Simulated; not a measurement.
## Competing steps

Reactants: CH₆Si ([CH3][SiH3]) + CH₄O ([CH3][OH]) (brackets give SMILES or just the links). Saddle points were found for several chosen steps; others may exist. Gas-phase electronic energies, without zero-point energy, by CCSD(T) at an estimated basis limit (MP2 extrapolated from triple and quadruple zeta, plus CCSD(T) − MP2 in triple zeta); the program, def2-TZVPP and QZVPP, frozen cores, on PBE0-D4/def2-TZVP structures. Extrapolation: Hartree–Fock as exp(−7.88 √X), correlation as X^−2.97. No counterpoise correction.

Rank the steps by the energy of their saddle points, lowest first, and give each saddle's height above the lowest. (To be estimated.)
A. four-centre ligand exchange, to CH₆OSi ([CH3][O][SiH3]) + CH₄ (breaks or loosens C–Si, H–O; forms C–H, O–Si)
B. four-centre ligand exchange, to C₂H₈OSi (CO[SiH2]C) + H₂ (breaks or loosens H–O, H–Si; forms H–H, O–Si)

Computed: B (0.000 eV), A (0.391 eV). Heights count from the lowest.

The lowest of these saddles lies at 1.511 eV relative to the separated reactants.

Does the lowest of these saddles lead to the lowest end structure (the products still in contact)? (A judgement: the text doesn't fix the answer.)

The calculation gives: No: the step over a higher saddle ends lower. Relative to the separated reactants, the ends lie at -0.825 (C₂H₈OSi (CO[SiH2]C) + H₂); -1.026 (CH₆OSi ([CH3][O][SiH3]) + CH₄) eV.

The T1 diagnostic stays at or below 0.012.

For scale, one of the runs: CCSD(T)/def2-TZVPP, 275 basis functions, launched by `dft run in.yaml --threads 8 --pin off --events-out ev --progress --plain --max-ram 19148MiB`. The run took 100 s on 8 CPU threads of an Arm Neoverse V2 (shared host), with 7.6 GiB of host memory at its peak.
